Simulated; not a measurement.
Highest harmonic wavenumber: PBE against PBE0 for 6 species with Ge–H bonds (cm⁻¹; each level at its own relaxed geometries; where no basis is named, def2-TZVP; DFT functionals carry a dispersion term only where D3 is named).

```json
[
 {"species": "Ge2H4 (SMILES [GeH2]=[GeH2]), singlet", "quantity": "highest mode", "PBE": "2068"},
 {"species": "trigermane (SMILES [GeH3][GeH2][GeH3]), singlet", "quantity": "highest mode", "PBE": "2091"},
 {"species": "[Cl2GeH]+, singlet", "quantity": "highest mode", "PBE": "2130"},
 {"species": "[Ge3H7]+, singlet", "quantity": "highest mode", "PBE": "2159"},
 {"species": "GeHCl3, singlet", "quantity": "highest mode", "PBE": "2126"},
 {"species": "digermane (SMILES [GeH3][GeH3]), singlet", "quantity": "highest mode", "PBE": "2094"}
]
```

Q: In which direction, and by how much, should these PBE values differ from PBE0?

A: Over these rows PBE lies above PBE0 in 0 and below it in 6. Mean signed difference -78.6 cm⁻¹ (median -77.8), mean absolute 78.6 cm⁻¹. Range: -95 ([Cl2GeH]+, singlet) to -66 (trigermane (SMILES [GeH3][GeH2][GeH3]), singlet); nearest: trigermane (SMILES [GeH3][GeH2][GeH3]), singlet; digermane (SMILES [GeH3][GeH3]), singlet.

```csv
species,quantity,PBE,PBE0,PBE − PBE0
"Ge2H4 (SMILES [GeH2]=[GeH2]), singlet",highest mode,2068,2156,-88
"trigermane (SMILES [GeH3][GeH2][GeH3]), singlet",highest mode,2091,2158,-66
"[Cl2GeH]+, singlet",highest mode,2130,2224,-95
"[Ge3H7]+, singlet",highest mode,2159,2227,-68
"GeHCl3, singlet",highest mode,2126,2216,-89
"digermane (SMILES [GeH3][GeH3]), singlet",highest mode,2094,2160,-66
```

Modes are matched by rank, not by symmetry. PBE0 is itself an approximate functional, so these are differences between two approximations. How the rows were picked: each rests on the lowest structure that PBE0 found for a species, here main-group singlets alone with hydrogen on one element at most, and only if it has the bonds drawn (isomer and cluster sets apart). 7 such values of this class stand on points that pass the checks (modes over 15 cm⁻¹, clear bonding, no singlet with degenerate open orbitals and, where defined, T1 under 0.022 for singlets or 0.03 for open shells and <S²> within 0.1 of the pure value); species with a large T1 in CCSD(T) are not taken. For 7 of them PBE reaches like points (same bonds, angles within 12°, torsions within 30°, angle sums at three-coordinate atoms within 8°) that pass too. These 6, one a species, are a random draw from those not tabulated elsewhere. Differences are taken before rounding.
